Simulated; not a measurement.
Starting geometry of a relaxation: H6O2Si3 (intended: SMILES O1[SiH2]O[SiH2][SiH2]1), positions of O3 and Si5 exchanged.

```xyz
11

O     -1.5939     0.0495     0.5266
Si    -0.4613     1.3423     0.7312
O     -0.7923    -1.0651    -0.4966
Si     1.3086    -0.5107    -0.1889
Si     1.1624     0.7769     0.9303
H     -0.8413     2.1243     1.9165
H     -0.5243     2.2310    -0.4399
H      1.9124    -0.0326    -1.4414
H      2.0650    -1.6217     0.4067
H     -1.1904    -0.8514    -1.8958
H     -1.0450    -2.4424    -0.0488
```
Charge 0, spin multiplicity 1.

Level of theory: PBE0/def2-TZVP, restricted.

After 44 energy evaluations the energy has fallen by 442.0 kcal/mol and it rearranges. Against the start: Newly counted as bonds: O1–H10 (2.62 → 0.98 Å), O3–Si4 (2.19 → 1.69 Å), O3–H11 (1.47 → 0.96 Å), Si5–H7 (2.61 → 1.66 Å). The end point (C1): minimum.

Final geometry:
```xyz
11

O     -2.0380     0.3473     0.3974
Si    -0.8658     1.2938     0.9992
O     -0.2991    -1.4666    -0.6055
Si     1.2258    -0.7739    -0.3974
Si     1.3405     1.2042     0.8975
H     -1.5716     2.5253     1.4384
H      0.3152     1.9813    -0.1525
H      1.8167    -0.5726    -1.7537
H      2.0836    -1.7879     0.2865
H     -1.6747    -0.4696     0.0015
H     -0.3326    -2.2814    -1.1115
```

Another start of this set ends 77.7 kcal/mol lower at this level (the intended structure, SMILES O1[SiH2]O[SiH2][SiH2]1; C2v). Bonds are judged by distance (1.2 times the sum of covalent radii, 1.32 for bridging hydrogen, 1.5 where pieces are held stiffly; atoms across a flat four-ring of two O, N, S or halogen bridges, and doubly bridged s-block atoms, are not joined).

The first relaxation and Hessian took about 18 core-minutes (a rough figure).
